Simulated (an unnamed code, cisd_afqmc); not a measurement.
Species: CH2Cl, charge 0, doublet. CH2Cl (SMILES [CH2]Cl, doublet).
wB97X-D3(BJ)/def2-SVP geometry:
```xyz
4

C     -0.6632    -0.7187     0.5312
Cl     0.3481     0.3772    -0.2788
H     -0.4320    -0.9591     1.5694
H     -1.5058    -1.1409    -0.0173
```
Charge 0, spin multiplicity 2.

Total energies in cc-pV(D+d)Z, 13 correlated electrons, 6 frozen orbitals. Open shells are spin-unrestricted; no spin-orbit coupling. Correlated methods leave the cores frozen. No relativity. The Monte Carlo rows (phaseless AFQMC, CISD trial, step 0.005/hartree) carry one-sigma bars that omit the constraint's bias. Outlying blocks are dropped, and bars are widened where a walk drifts. Over all cases where full CI ran beside it in this data, AFQMC minus full CI had a median of +0.1 mEh and passed +0.4 mEh in a tenth of the cases.

```json
[
 {"method": "HF", "program": "unnamed code", "energy (Eh)": "-498.48842", "minus AFQMC/CISD (mEh)": "297.7 ± 0.2"},
 {"method": "MP2", "program": "unnamed code", "energy (Eh)": "-498.74653", "minus AFQMC/CISD (mEh)": "39.5 ± 0.2"},
 {"method": "CCSD", "program": "unnamed code", "energy (Eh)": "-498.77756", "minus AFQMC/CISD (mEh)": "8.5 ± 0.2"},
 {"method": "CCSD(T)", "program": "unnamed code", "energy (Eh)": "-498.78463", "minus AFQMC/CISD (mEh)": "1.4 ± 0.2"},
 {"method": "AFQMC/CISD", "program": "cisd_afqmc", "energy (Eh)": "-498.7861 ± 0.0002", "minus AFQMC/CISD (mEh)": "0.0"}
]
```

The unnamed code is a quantum-chemistry and plane-wave program.
